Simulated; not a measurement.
Reactions of `[BH2][Zn][CH2]C`.

Isolated molecules relaxed with PBE0-D4/def2-TZVP; ΔE leaves out vibrations. CBS: MP2 limit from def2 TZ/QZ plus the TZ coupled-cluster correction, frozen cores. This one scheme is used for every species. Functionals use def2-TZVPP. For Ge outer-core shells are correlated without core-valence functions, which leaves a few kJ/mol of doubt a bond. Scalar relativity is left out up to krypton. Each species was taken in one conformer, which may not be the lowest.

```
                                                                             reaction  ωB97X-V (kJ/mol)
                                    `[BH2][Zn][CH2]C` + CH₃SH → `BSC` + `C[CH2][ZnH]`              -134
                                  `[BH2][Zn][CH2]C` + SiH₄ → `[BH2][Zn][SiH3]` + `CC`               -56
                                    `[BH2][Zn][CH2]C` + NH₃ → `[BH2][Zn][NH2]` + `CC`               -63
                      `[BH2][Zn][CH2]C` + `N#CO[SiH3]` → `[BH2][Zn][SiH3]` + `CCOC#N`                89
                                                   `[BH2][Zn][CH2]C` → `BC[CH2][ZnH]`               -30
                                      `[BH2][Zn][CH2]C` + H–F → `[BH2][Zn][F]` + `CC`              -142
`[BH2][Zn][CH2]C` + `[NH2][GeH]([F])[Cl]` → `[BH2][Zn][NH2]` + `C[CH2][GeH]([F])[Cl]`               -37
                `[BH2][Zn][CH2]C` + `OC([SiH3])Cl` → `BC(O)[SiH3]` + `C[CH2][Zn][Cl]`              -236
                     `[BH2][Zn][CH2]C` + `C[SiH](F)P` → `BP[SiH](C)F` + `C[CH2][ZnH]`               -71
                                      `[BH2][Zn][CH2]C` + H–F → `C[CH2][Zn][F]` + BH₃              -119
```

Question: Give the CCSD(T)/CBS values in the same order. (Estimate.)

Answer: Computed: -132, -54, -61, 99, -25, -133, -40, -241, -71, -113 kJ/mol.

Largest T1 diagnostic: 0.016, for `[BH2][Zn][F]`.

Wall times of runs on species here (2 to 12 atoms): PBE0-D4/def2-TZVPP single point (23 runs), 0.15 to 7 s each on 2 to 4 threads; wB97X-V/def2-TZVPP single point (23 runs), 0.4 to 14 s each on 2 to 4 threads; CCSD(T)/def2-TZVPP single point (15 runs), 0.25 s to 7.9 min each on 2 to 4 threads, plus one NVIDIA H100 GPU for one of the runs; PBE0-D4/def2-TZVP vibrational analysis (20 runs), 1.2 s to 4.4 min each on 2 to 4 threads. They ran on various AMD EPYC, Arm Neoverse and Intel Xeon processors (where recorded). Some hosts and some GPUs were shared, and the program was a development build.
